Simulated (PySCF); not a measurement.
Input for PySCF:
```python
from pyscf import gto, scf, dft

mol = gto.M(
    atom='''
O     1.08212708    0.32266796    0.18701646
C    -0.14382398    0.38706559   -0.02975044
O    -0.86450329   -0.64748699   -0.14496980
H     1.49347707   -0.57065356    0.26967258
H    -0.54750427    1.40581879   -0.11248288
H    -1.82401925   -0.55900656   -0.31506036
''',
    basis='pc-1',
    charge=1,
    verbose=4,
)

mf = dft.RKS(mol)
mf.xc = 'camb3lyp'
mf = mf.density_fit(auxbasis='def2-universal-jkfit')
mf.kernel()
```

### Question
What does this run give for the number of basis functions, Mulliken (on the basis functions themselves) charges in atom order?

### Answer

```
Property                                                                                                             Value
------------------------------------------------------------------  ------------------------------------------------------
number of basis functions                                                                                               57
Mulliken (on the basis functions themselves) charges in atom order  O1 -0.18, C2 0.54, O3 -0.22, H4 0.32, H5 0.22, H6 0.33
```
